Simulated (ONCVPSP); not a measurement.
**What one change does to a pseudopotential (Np (Z = 93), ONCV)**

Np, optimised norm-conserving Vanderbilt (ONCV), made with ONCVPSP 4.0.1 (Wu-Cohen, fully relativistic). Core [Xe] 4f14 5d10, reference 5f4 6s2 6p6 6d1 7s2. Waves: 6s+7s: rc 2.65 bohr, ncon 4, nbas 9, qcut 4.9 1/bohr, 2 projectors; 6p: rc 2.45 bohr, ncon 4, nbas 7, qcut 4.7 1/bohr, 3 projectors, debl 1.4 Ha; 6d: rc 3.20 bohr, ncon 4, nbas 8, qcut 4.1 1/bohr, 1 projector; 5f: rc 1.50 bohr, ncon 3, nbas 8, qcut 9.8 1/bohr, 2 projectors, debl 1.6 Ha. Local part: polynomial inside 1.30 bohr (lpopt 1, dvloc0 3 Ha). Core correction: Teter function, fcfact 2.5, rcfact 1.65.

Open shells are filled in proportion to 2j + 1.

All-electron outer shells of the reference configuration (Wu-Cohen, scalar-relativistic, ld1.x):

| shell | level (eV) | outermost node (bohr) | outermost maximum (bohr) |
| --- | --- | --- | --- |
| 5d | -104.61 | 0.42 | 0.78 |
| 6s | -49.98 | 0.76 | 1.32 |
| 6p | -23.99 | 0.87 | 1.58 |
| 7s | -4.34 | 1.71 | 3.42 |
| 5f | -4.26 | 0.43 | 1.02 |
| 6d | -2.29 | 1.05 | 2.35 |

Change: f: rc 2.08.

Cutoffs: the cutoffs (Ha) at which the residual kinetic energy of the hardest occupied pseudo-wave falls to 1 and 0.1 mHa per electron; they do not see the model core or the augmentation charge, which bear on the density cutoff. Errors are all-electron minus pseudo energies relative to the spin-unpolarised reference configuration.

**Question.** Predict the effect on cutoff, ghosts and configuration errors.

**Answer.** The potential gets softer (41 Ha and 45 Ha → 33 Ha and 37 Ha); of the 3 tests that both files solve, the error grows in 2 and shrinks in 0 by more than 15 % and 0.3 meV (median size 1.1 → 2.3 meV); neither file shows a bound ghost. A larger radius leaves more room for a smooth pseudo-wave, so fewer plane waves are needed.

| quantity | base | changed |
| --- | --- | --- |
| cutoff, loose | 41 Ha | 33 Ha |
| cutoff, tight | 45 Ha | 37 Ha |
| loose cutoff by channel | s 7.2 Ha, p 8.1 Ha, d 5.2 Ha, f 41 Ha | s 7.2 Ha, p 8.1 Ha, d 5.2 Ha, f 33 Ha |
| bound ghosts | none | none |
| GHOST(+) flags under 300 eV | s at 13.5 eV, p3/2 at 189.9 eV, p1/2 at 207.1 eV | s at 13.5 eV, p3/2 at 189.9 eV, p1/2 at 207.1 eV |
| tests with a reliable result | 3 of 4 | 3 of 4 |
| error for 5f4 6s2 6p6 6d1 7s1, meV [ΔE 6.86 eV] | -0.1 | -0.3 |
| error for 5f4 6s2 6p6 6d1 7s0, meV [ΔE 19.06 eV] | -1.1 | -2.3 |
| error for 5f5 6s2 6p6 6d0 7s1, meV [ΔE 5.52 eV] | +11 | +49 |
| s: phases at 2.69 bohr within 0.05 rad from the reference energy up to (Ha; the scan ends near 5) | 0.4 | 0.4 |
| p3/2: phases at 2.49 bohr within 0.05 rad from the reference energy up to (Ha; the scan ends near 5) | to the end of the scan | to the end of the scan |
| p1/2: phases at 2.49 bohr within 0.05 rad from the reference energy up to (Ha; the scan ends near 5) | to the end of the scan | to the end of the scan |
| d5/2: phases at 3.24 bohr within 0.05 rad from the reference energy up to (Ha; the scan ends near 5) | 0.7 | 0.7 |
| d3/2: phases at 3.24 bohr within 0.05 rad from the reference energy up to (Ha; the scan ends near 5) | 0.7 | 0.7 |
| rms error of d²Exc/dni dnj with the model core, mHa | 2.88 | 2.76 |

The phases are scanned on a grid, which can step over a narrow ghost, so a range of agreement may be shorter than given.

Run times: two timed runs behind this needed 12 s of wall time each, on one thread (processor not recorded).
